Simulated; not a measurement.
Spin polarisation of the 5f4 shell in Np. Start: [Rn] 5f(up 2, down 2) 6d(up 0.5, down 0.5) 7s2; electrons of 5f are moved from spin down to spin up, other shells keep equal spins. Calculated with a radial shooting solver on a logarithmic mesh with Libxc functionals: scalar-relativistic Kohn-Sham, r2SCAN, spin-polarised, spherical densities, finite nucleus; meta-GGA in the generalised Kohn-Sham scheme; Fermi nuclear charge, rms radius of each element as measured or else 0.836 A^(1/3) + 0.57 fm.

moment (Bohr magnetons)  E - E(0) (eV)  e(5f up) (eV)  e(5f down) (eV)  6d down minus up (eV)  7s down minus up (eV)  6p down minus up (eV)
0                                0.000         -4.095           -4.095                 0.000                 0.000                 0.000
1                               -0.183         -4.443           -3.713                  0.183                  0.073                  0.464
2                               -0.731         -4.757           -3.295                  0.368                  0.147                  0.930
3                               -1.646         -5.036           -2.839                  0.559                  0.223                  1.402
4                               -2.930         -5.279           -2.341                  0.758                  0.302                  1.883

At moment 4 the spin-polarisation energy is -2.930 eV and the 5f exchange splitting 2.937 eV, that is 0.734 eV per Bohr magneton; E = -I m^2/4 would give I = 0.733 eV.

Timing: 5 timed runs behind this needed 0.43 to 0.46 s of wall time each (median 0.43 s), on one thread (processor not recorded).
